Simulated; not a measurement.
# Ligand exchange: C3H7ClMg + GeH2(CH3)2 → C3H8Mg + GeH(CH3)2Cl

Species: C3H7ClMg `C[CH](C)[Mg][Cl]`, singlet; GeH2(CH3)2, singlet; C3H8Mg `C[CH](C)[MgH]`, singlet; GeH(CH3)2Cl, singlet. The partners trade Cl for H: Mg–Cl and Ge–H bonds give way to Mg–H and Ge–Cl.

Shapes, held fixed at every level: PBE0-D4/def2-TZVP. Programs: an electronic-structure code. The zero-point and thermal change to 298 K, harmonic and unscaled (PBE0-D4/def2-TZVP), is -6.6 kJ/mol.

```
                level                   kind  ΔH(298 K) (kJ/mol)  less CCSD(T)/def2-TZVPP core time (sum over the molecules)
    PBE-D4/def2-TZVPP                    GGA              +106.6                     -5.5                               87 s
  BHLYP-D4/def2-TZVPP          global hybrid              +112.3                     +0.2                               97 s
   PBE0-D4/def2-TZVPP          global hybrid              +109.6                     -2.5                               87 s
r2SCAN0-D4/def2-TZVPP          global hybrid              +115.6                     +3.5                            2.4 min
     CCSD(T)/def2-SVP  coupled cluster or CI              +129.8                    +17.7                            2.9 min
      CCSD/def2-TZVPP  coupled cluster or CI              +113.9                     +1.8                                  –
   CCSD(T)/def2-TZVPP  coupled cluster or CI              +112.1                      0.0                             40 min
```

The highest level, CCSD(T)/def2-TZVPP, gives ΔH(298 K) = +112.1 kJ/mol; the levels span +106.6 to +129.8. The column of differences is taken from that level and isn't an error. No measured value is set beside it here. Relativity is left out for Ge. Outer-core shells of Ge, Mg are correlated in most correlated rows, in sets that cover them unevenly. Core time is wall time times threads, on shared x86 and Arm servers, and rough.

Time and hardware: 28 timed runs behind this (inputs of 11 to 12 atoms) took 2.4 s to 5.2 min of wall time each (median 8 s), on 2 to 4 threads of Arm Neoverse V2 or Intel Xeon at 2.5 GHz (where recorded), plus one NVIDIA H100 GPU for one of the runs. Of these: PBE-D4/def2-TZVPP single point (4 runs), 2.4 to 15 s each on 2 to 4 threads; PBE0-D4/def2-TZVP vibrational analysis (4 runs), 2.3 to 5.2 min each on 2 to 4 threads. The times give a sense of scale, and aren't a controlled comparison. Some hosts and some GPUs were shared with other jobs. The program was a development build.
